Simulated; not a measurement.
The californium ion Cf+, configuration [Rn] 5f9.5 7s1.5 (fractional occupations, a model configuration).

All-electron calculation, Dirac Kohn-Sham, PBEsol, spin-unpolarised, spherical densities, point nucleus; open shells fill j = l - 1/2 first. Program: a radial shooting solver on a logarithmic mesh with Libxc functionals.

Energy parts (hartree):
part                       energy
total                 -33101.1626
kinetic                42280.3674
electron-nucleus      -87048.3214
Hartree                12198.4126
exchange-correlation    -531.6212

Orbitals (lengths in bohr, moments of r in powers of bohr; r(max) is where P^2 peaks):
| orbital | occ. | eigenvalue (hartree) | r(max) | <r> | <1/r> | <r^4> |
|---|---|---|---|---|---|---|
| 1s1/2 | 2 | -4976.608 | 0.007184 | 0.01237 | 139.0 | 1.381e-07 |
| 2s1/2 | 2 | -952.6463 | 0.04390 | 0.05107 | 35.62 | 0.00001813 |
| 2p1/2 | 2 | -920.0168 | 0.03074 | 0.04099 | 35.44 | 0.00001018 |
| 2p3/2 | 4 | -726.3251 | 0.04050 | 0.05209 | 24.53 | 0.00002158 |
| 3s1/2 | 2 | -245.4410 | 0.1244 | 0.1335 | 12.83 | 0.0006445 |
| 3p1/2 | 2 | -230.6917 | 0.1148 | 0.1249 | 12.71 | 0.0005408 |
| 3p3/2 | 4 | -185.3186 | 0.1340 | 0.1448 | 9.806 | 0.0009331 |
| 3d3/2 | 4 | -162.7234 | 0.1025 | 0.1244 | 9.711 | 0.0005804 |
| 3d5/2 | 6 | -153.8846 | 0.1075 | 0.1301 | 9.170 | 0.0006753 |
| 4s1/2 | 2 | -64.99028 | 0.2761 | 0.2884 | 5.501 | 0.01268 |
| 4p1/2 | 2 | -58.24172 | 0.2716 | 0.2858 | 5.380 | 0.01272 |
| 4p3/2 | 4 | -46.03503 | 0.3082 | 0.3241 | 4.385 | 0.02068 |
| 4d3/2 | 4 | -35.53518 | 0.2949 | 0.3183 | 4.212 | 0.02089 |
| 4d5/2 | 6 | -33.34814 | 0.3051 | 0.3294 | 4.021 | 0.02377 |
| 4f5/2 | 6 | -19.51050 | 0.2556 | 0.3132 | 3.778 | 0.02276 |
| 4f7/2 | 8 | -18.91108 | 0.2600 | 0.3185 | 3.706 | 0.02420 |
| 5s1/2 | 2 | -15.05821 | 0.5641 | 0.5893 | 2.486 | 0.2110 |
| 5p1/2 | 2 | -12.31878 | 0.5769 | 0.6087 | 2.370 | 0.2465 |
| 5p3/2 | 4 | -9.20986 | 0.6505 | 0.6896 | 1.991 | 0.4063 |
| 5d3/2 | 4 | -5.24253 | 0.6915 | 0.7578 | 1.771 | 0.6400 |
| 5d5/2 | 6 | -4.78120 | 0.7148 | 0.7857 | 1.695 | 0.7418 |
| 5f5/2 | 6 | -0.51240 | 0.8622 | 1.151 | 1.168 | 6.038 |
| 5f7/2 | 3.5 | -0.45137 | 0.8803 | 1.193 | 1.130 | 7.331 |
| 6s1/2 | 2 | -2.39043 | 1.186 | 1.299 | 1.037 | 5.135 |
| 6p1/2 | 2 | -1.58184 | 1.287 | 1.448 | 0.9177 | 8.367 |
| 6p3/2 | 4 | -1.09367 | 1.500 | 1.715 | 0.7525 | 16.84 |
| 7s1/2 | 1.5 | -0.37111 | 3.043 | 3.468 | 0.3616 | 270.7 |

The highest occupied level is 7s1/2 at -10.098 eV. The density falls to 0.001 e/bohr^3 at r = 4.61 bohr.

Run time: the run behind this took 0.22 s on one thread (processor not recorded).
